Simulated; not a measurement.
The numbers below are computed, except where a source is named.
Q: All-electron atom: Es24+ in [Xe] 4f14 5d7. Level of theory: scalar-relativistic Kohn-Sham, exchange-only LDA, spin-polarised, spherical densities, point nucleus; open shells are filled with parallel spins first (spin-orbit coupling, left out, can overturn this in heavy ions) (a radial shooting solver on a logarithmic mesh with Libxc functionals). Some entries of the table are withheld. Estimate them.

orbital,occ.,eigenvalue (eV),<r^2> (bohr^2),<1/r> (bohr^-1)
1s up,1,-139872.2,0.0002105,141.8
1s down,1,-139872.2,0.0002105,141.8
2s up,1,-27399.96,0.003116,33.43
2s down,1,-27399.01,0.003116,33.43
2p up,3,-22195.28,0.002918,26.55
2p down,3,-22194.42,0.002918,26.55
3s up,1,-7516.832,0.02000,12.21
3s down,1,-7516.283,0.02000,12.21
3p up,3,-6097.940,0.02218,10.31
3p down,3,-6097.366,0.02218,10.31
3d up,5,-5015.123,0.01859,9.477
3d down,5,-5014.341,0.01859,9.477
4s up,1,-2418.684,0.09042,5.366
4s down,1,-2417.718,0.09041,5.365
4p up,3,-1955.205,0.1078,4.612
4p down,3,-1954.230,0.1078,4.613
4d up,5,-1542.009,0.1160,4.169
4d down,5,-1540.880,0.1159,4.171
4f up,7,(1),(2),3.842
4f down,7,(3),(4),3.844
5s up,1,-976.5444,0.3499,2.557
5s down,1,-972.6003,0.3490,2.563
5p up,3,-818.6846,(5),2.224
5p down,3,-814.2578,(6),2.227
5d up,5,-664.8228,0.5222,1.966
5d down,2,-660.2565,0.5224,1.967

A: 
(1) 4f up eigenvalue (eV): -1123.150
(2) 4f up <r^2> (bohr^2): 0.1087
(3) 4f down eigenvalue (eV): -1122.005
(4) 4f down <r^2> (bohr^2): 0.1085
(5) 5p up <r^2> (bohr^2): 0.4316
(6) 5p down <r^2> (bohr^2): 0.4310

Time and hardware: the run behind this took 0.33 s of wall time on one thread (processor not recorded).
